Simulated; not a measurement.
Reactions of CH₄AlFS, SMILES `FC[S][AlH2]`.

Isolated molecules relaxed with PBE0-D4/def2-TZVP; ΔE leaves out vibrations. CBS: MP2 limit from def2 TZ/QZ plus the TZ coupled-cluster correction, frozen cores. This one scheme is used for every species. Each species was taken in one conformer, which may not be the lowest. Close contacts that the SMILES don't draw, and that count in the energies: Al···F 2.00 Å in `FC[S][AlH2]`; Al···F 1.96 Å in `FC[S][AlH][F]`; H···Si 1.64 Å in `F[Si]1([SiH3])C[SiH2]1`; Al···F 2.07 Å in `CC(F)[BH][AlH2]`.

Task: Order these by ΔE at CCSD(T)/CBS, lowest first. (Estimate.)
A. `FC[S][AlH2]` + `CBC` → `C[B](C)[AlH2]` + `FCS`
B. `FC[S][AlH2]` + `C[B](F)[AlH2]` → `FC[S][AlH][F]` + `C[BH][AlH2]`
C. `FC[S][AlH2]` + H₂ → `C[S][AlH2]` + H–F
D. `FC[S][AlH2]` + `[OH][AlH2]` → `[AlH2][O][AlH2]` + `FCS`
E. `FC[S][AlH2]` + `F[Si]1([SiH3])C[SiH2]1` → `F[Si]1([AlH2])C[SiH2]1` + `FCS[SiH3]`
F. `FC[S][AlH2]` + `CBC(C)F` → `CC(F)[BH][AlH2]` + `CSCF`

Result: C (-23.4 kcal/mol), B (-13.4 kcal/mol), D (-9.3 kcal/mol), E (-1.0 kcal/mol), A (+39.3 kcal/mol), F (+43.6 kcal/mol).

Largest T1 diagnostic: 0.015, for `F[Si]1([SiH3])C[SiH2]1`.

Wall-clock times of runs on species here (2 to 13 atoms): PBE0-D4/def2-TZVP relaxation (18 runs), 0.15 s to 2.2 min each; PBE0-D4/def2-TZVP vibrational analysis (15 runs), 0.15 s to 3.7 min each. They ran on 2 to 4 threads of various AMD EPYC, Arm Neoverse and Intel Xeon processors (where recorded). Some hosts were shared, so the times are rough. The program was a development build.
